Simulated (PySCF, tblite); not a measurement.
Isomers of C2H8O4Si2. Computed values, GFN2-xTB/tblite, gas phase, harmonic and unscaled. Errors from tens to a few hundred cm⁻¹ against measured bands are possible. Modes of hydrogen on silicon can be 10 to 20 % off. One conformer each.

Electronic energies: PBE0/pcSseg-1 single points on the GFN2-xTB geometries (PySCF, gas phase).

```json
{"SMILES": "O=CO[Si](O)(O)C[SiH3]", "electronic energy, lowest = 0 (kcal/mol)": "17.8"}
{"SMILES": "O[Si]1(O[SiH3])OCCO1", "electronic energy, lowest = 0 (kcal/mol)": "0.0"}
{"SMILES": "O[Si@@H]1OC[C@H](O[SiH3])O1", "electronic energy, lowest = 0 (kcal/mol)": "38.0"}
{"SMILES": "O[Si@@H]1OC[C@@H](O[SiH3])O1", "electronic energy, lowest = 0 (kcal/mol)": "36.5"}
{"SMILES": "O=CO[C@H]([SiH3])[SiH](O)O", "electronic energy, lowest = 0 (kcal/mol)": "67.4"}
{"SMILES": "O[SiH2]O[SiH]1OCCO1", "electronic energy, lowest = 0 (kcal/mol)": "4.3"}
```

Q: How do GFN2-xTB zero-point energies change the relative energies?

A: 
| SMILES | ZPE (kcal/mol) | of it from modes above 1550 cm⁻¹ | electronic (kcal/mol) | with ZPE, lowest = 0 (kcal/mol) | lowest mode (cm⁻¹) | rings |
| --- | --- | --- | --- | --- | --- | --- |
| O[Si]1(O[SiH3])OCCO1 | 66.8 | 31.8 | 0.0 | 0.0 | 35 | 1 |
| O[SiH2]O[SiH]1OCCO1 | 67.7 | 32.1 | 4.3 | 5.2 | 6i | 1 |
| O=CO[Si](O)(O)C[SiH3] | 63.9 | 35.1 | 17.8 | 14.9 | 20 | 0 |
| O[Si@@H]1OC[C@@H](O[SiH3])O1 | 65.8 | 30.9 | 36.5 | 35.4 | 38 | 1 |
| O[Si@@H]1OC[C@H](O[SiH3])O1 | 65.8 | 30.9 | 38.0 | 37.0 | 49 | 1 |
| O=CO[C@H]([SiH3])[SiH](O)O | 63.0 | 34.1 | 67.4 | 63.6 | 19 | 0 |

The zero-point energies span 4.7 kcal/mol, from `O=CO[C@H]([SiH3])[SiH](O)O` to `O[SiH2]O[SiH]1OCCO1`. Slightly imaginary modes are left out of the zero-point energy: `O[SiH2]O[SiH]1OCCO1` 5.9i cm⁻¹. The order is unchanged.

Q: And how do the electronic energies of GFN2-xTB itself compare?

A: `O[Si]1(O[SiH3])OCCO1` 8.9; `O[SiH2]O[SiH]1OCCO1` 0.0; `O=CO[Si](O)(O)C[SiH3]` 77.0; `O[Si@@H]1OC[C@@H](O[SiH3])O1` 25.9; `O[Si@@H]1OC[C@H](O[SiH3])O1` 25.9; `O=CO[C@H]([SiH3])[SiH](O)O` 102.9 kcal/mol, lowest = 0. Against the energies above, taken from the same isomer `O[Si]1(O[SiH3])OCCO1`, the largest difference is 50.3 kcal/mol.

Q: What do entropy and thermal enthalpy add at 298.15 K and 1 bar (rigid rotor, harmonic oscillator, one conformer each)?

A: 
| SMILES | point group | symmetry number | S (cal/(mol K)) | H − H(0) (kcal/mol) | ZPE + H − H(0) − TS (kcal/mol) |
| --- | --- | --- | --- | --- | --- |
| O[Si]1(O[SiH3])OCCO1 | C1 | 1 | 105.8 | 7.49 | 42.8 |
| O[Si@@H]1OC[C@@H](O[SiH3])O1 | C1 | 1 | 100.8 | 7.04 | 42.8 |
| O[Si@@H]1OC[C@H](O[SiH3])O1 | C1 | 1 | 99.0 | 6.95 | 43.2 |

Not tabulated: `O[SiH2]O[SiH]1OCCO1` (lowest mode only 6i cm⁻¹); `O=CO[Si](O)(O)C[SiH3]` (lowest mode only 20 cm⁻¹); `O=CO[C@H]([SiH3])[SiH](O)O` (lowest mode only 19 cm⁻¹).

Wall time of the runs with 16 atoms in the input: PBE0/pcSseg-1 NMR shielding in PySCF (6 runs), 54 to 59 s each. They ran on one thread of Arm Neoverse N1. The times give a sense of scale. The hosts were shared with other jobs, which can slow a run.
